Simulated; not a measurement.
Spin polarisation of the 2p2 shell in the oxygen ion O2+. Start: [He] 2s2 2p(up 1, down 1); electrons of 2p are moved from spin down to spin up, other shells keep equal spins. All-electron calculation, non-relativistic Kohn-Sham, PBEsol, spin-polarised, spherical densities, point nucleus. Program: a radial shooting solver on a logarithmic mesh with Libxc functionals. Estimate the energy gained and the exchange splitting at a moment of 2 Bohr magnetons.

Answer. At moment 2 the spin-polarisation energy is -2.434 eV and the 2p exchange splitting 4.926 eV, that is 2.463 eV per Bohr magneton; E = -I m^2/4 would give I = 2.434 eV.

Of two timed runs behind this, the shorter took 0.04 s of wall time and the longer 0.05 s, on one thread (processor not recorded).
